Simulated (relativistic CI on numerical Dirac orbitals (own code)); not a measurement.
**Ions with 14 electrons, W LXI to Pa LXXVIII**

Computed by Dirac-Coulomb-Breit CI, KLI orbitals optimised for each configuration, model QED (radiative potential, 1s self-energy scaled to tabulated hydrogen-like ionisation energies), unscaled Slater integrals (own radial code, finite nucleus).

Configurations in the expansion (outside the closed core [Ne]): 3s²3p², 3s3p³, 3s²3p3d, 3p⁴, 3s3p²3d, 3s²3d², 3s3d³, 3p²3d², 3p3d³. Double excitations out of closed p, d and f shells are left out; levels of such configurations are missing from the list, as are those of other unlisted configurations, and high levels can miss mixing partners.

Energies above each ion's lowest level, in eV. Levels are followed by their leading LS label, which can pass from one level to another where the coupling changes.

```
       Ion  3s²3p² ³P0  3s²3p² ³P1  3s²3p² ¹D2  3s3p³ ³P°2  3s²3p3d ³F°2
     W LXI           0      347.75      357.29      519.27        571.36
   Re LXII           0      371.42       381.1      546.72        598.74
  Os LXIII           0      396.39       406.2       575.5        627.42
   Ir LXIV           ?           ?           ?           ?             ?
    Pt LXV           0      450.46      460.53      637.37        688.95
   Au LXVI           0      479.69      489.88      670.57        721.92
  Hg LXVII           0      510.47      520.78      705.37        756.45
 Tl LXVIII           0      542.86      553.31      741.86        792.62
   Pb LXIX           0      576.96      587.52      780.09        830.49
    Bi LXX           0      612.82      623.51      820.15        870.15
  At LXXII           0      690.22      701.13      906.12        955.16
 Rn LXXIII           0       731.9      742.93      952.04        1000.7
  Fr LXXIV           0      775.73      786.87      1000.3        1048.3
   Ra LXXV           0      821.78      833.03      1050.8        1098.3
  Ac LXXVI           0      870.17      881.54      1103.8        1150.5
 Th LXXVII           0      920.98      932.45        1159        1205.2
Pa LXXVIII           0      974.39      985.96      1217.2        1262.5
```

(1) Fill in the row of Ir LXIV.

The lowest level keeps the configuration 3s²3p² and J = 0 throughout.

Between Z = 88 and 91 the energy of 3s²3p² ³P1 follows a local power law Z^5.1. For orientation: electrostatic splittings inside a shell grow about linearly with the screened charge, excitations that change n as its square, and fine structure as its fourth power; written in Z itself the exponents are larger, since the screened charge grows faster in proportion.

## Answers

(1) 3s²3p² ³P0 0, 3s²3p² ³P1 422.72, 3s²3p² ¹D2 432.66, 3s3p³ ³P°2 605.7, 3s²3p3d ³F°2 657.47 (eV).

Time and hardware: 17 timed runs behind this took 0.47 to 0.69 s of wall time each (median 0.52 s), on one thread of AMD EPYC 7R43 (Zen 3). The hosts were shared, so the times are rough.
